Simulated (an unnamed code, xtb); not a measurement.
# Relative energy of two structures of CHClFTe+

Structure I is `F/C=[Te+]/Cl`, a singlet and structure II is a singlet given by its coordinates. Both are isolated ions in the gas phase, relaxed with r2SCAN-D4/def2-SVP.

I (Å):

```yaml
atoms:
  - { symbol: C, position_ang: [-0.5515, -0.9294, -0.8915] }
  - { symbol: Cl, position_ang: [-0.4219, -0.4850, 2.2560] }
  - { symbol: F, position_ang: [-0.3842, -0.9577, -2.1582] }
  - { symbol: Te, position_ang: [0.7176, 0.0773, 0.3147] }
  - { symbol: H, position_ang: [-1.4239, -1.4834, -0.4978] }
```

II (Å):

```yaml
atoms:
  - { symbol: C, position_ang: [-0.8434, -1.4643, 1.2383] }
  - { symbol: Cl, position_ang: [-0.3962, -2.9409, 1.8566] }
  - { symbol: F, position_ang: [-0.0625, -0.4809, 1.5014] }
  - { symbol: Te, position_ang: [-2.5326, -1.1834, 0.1174] }
  - { symbol: H, position_ang: [-2.1549, 0.4383, -0.0184] }
```

Close contacts (Å): C1–Cl2 1.66, C1–F3 1.28, C1–Te4 2.05, Te4–H5 1.67.

Quicker runs give these differences E(II) − E(I): GFN2-xTB +10.1 kcal/mol; HF/STO-3G +16.1 kcal/mol (at GFN2-xTB geometries); r2SCAN-D4/def2-SVP//GFN2-xTB +2.5 kcal/mol.

Question: Estimate E(II) − E(I) at the level CCSD(T)/def2-TZVP.

Answer: Calculated at CCSD(T)/def2-TZVP: E(II) − E(I) = +6.5 kcal/mol, so structure I lies lower.

Level by level:

```csv
level,geometry,E(II) − E(I) (kcal/mol),departure from the last row (kcal/mol),"job, with rough time for the two"
GFN2-xTB,GFN2-xTB,+10.1,+3.6,optimisation
HF/STO-3G,GFN2-xTB,+16.1,+9.7,"single point, 1.1 s"
r2SCAN-D4/def2-SVP//GFN2-xTB,GFN2-xTB,+2.5,−4.0,"single point, 5.1 s"
r2SCAN-D4/def2-SVP,r2SCAN-D4/def2-SVP,+2.5,−4.0,"optimisation, 46 s"
HF/def2-TZVP,r2SCAN-D4/def2-SVP,+7.9,+1.5,part of the CCSD(T) run
MP2/def2-TZVP,r2SCAN-D4/def2-SVP,+4.3,−2.2,part of the CCSD(T) run
CCSD(T)/def2-TZVP,r2SCAN-D4/def2-SVP,+6.5,,"single point, 3.9 min"
```

The levels shown agree on the order. The largest departure from CCSD(T)/def2-TZVP is that of HF/STO-3G, 9.7 kcal/mol.

With harmonic frequencies from r2SCAN-D4/def2-SVP (ideal gas, rigid rotor, one conformer each, 298.15 K, 1 atm): on the last row, ΔE + ΔZPE = +4.7, ΔH = +4.5, ΔG = +5.0 kcal/mol.

The T1 diagnostic of structures I and II is large, so the coupled-cluster value is less sure. The correlated steps freeze 11 core orbitals; the filled d shell of Te is correlated, in a basis made for valence electrons. Atoms past krypton carry core potentials in the def2 sets, other sets are all-electron and non-relativistic, and no spin–orbit term is included. Codes used: unnamed code, xtb 6.7.1; the last row on 1 thread of Arm Neoverse V2 on a shared host.

Wall time of the runs with 5 atoms in the input: unnamed code (10 runs), 0.54 s to 2 min each. They ran on one thread of Arm Neoverse V2. The times give a sense of scale. The machines were shared with other jobs. The unnamed code was a development build.
